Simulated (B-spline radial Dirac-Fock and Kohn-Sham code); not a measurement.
Elastic scattering of 5.11 keV electrons by neutral lawrencium

These are calculated numbers from a radial finite-basis atomic code; the model is relativistic (Dirac) partial waves in the static field of the Dirac-Fock atom with Furness-McCarthy exchange, without polarisation or absorption potentials.

| θ (°) | dσ/dΩ (Å²/sr) | Sherman function |
| --- | --- | --- |
| 5 | 11.8 | 0.000 |
| 10 | 1.82 | 0.003 |
| 15 | 0.571 | 0.002 |
| 20 | 0.268 | -0.008 |
| 25 | 0.149 | -0.023 |
| 30 | 0.0911 | -0.028 |
| 35 | 0.0605 | -0.008 |
| 40 | 0.0428 | 0.034 |
| 45 | 0.0314 | 0.083 |
| 50 | 0.0233 | 0.117 |
| 55 | 0.0174 | 0.112 |
| 60 | 0.0132 | 0.052 |
| 65 | 0.0105 | -0.061 |
| 70 | 0.00901 | -0.187 |
| 75 | 0.00848 | -0.262 |
| 80 | 0.00859 | -0.256 |
| 85 | 0.00900 | -0.185 |
| 90 | 0.00937 | -0.083 |
| 95 | 0.00940 | 0.026 |
| 100 | 0.00892 | 0.135 |
| 105 | 0.00786 | 0.243 |
| 110 | 0.00633 | 0.355 |
| 115 | 0.00458 | 0.471 |
| 120 | 0.00298 | 0.556 |
| 125 | 0.00196 | 0.424 |
| 130 | 0.00193 | -0.109 |
| 135 | 0.00322 | -0.410 |
| 140 | 0.00600 | -0.393 |
| 145 | 0.0102 | -0.311 |
| 150 | 0.0157 | -0.237 |
| 155 | 0.0220 | -0.178 |
| 160 | 0.0284 | -0.130 |
| 165 | 0.0343 | -0.091 |
| 170 | 0.0391 | -0.058 |
| 175 | 0.0422 | -0.028 |

The total elastic cross section is 1.67 Å², the first transport cross section 0.151 Å² and the second, weighted with (3/2) sin²θ, 0.181 Å². The mean deflection is ⟨1 − cos θ⟩ = 0.0904, and 3.4 % of the collisions scatter beyond 90°.

On this grid of angles the cross section has minima near 75°, 130°.
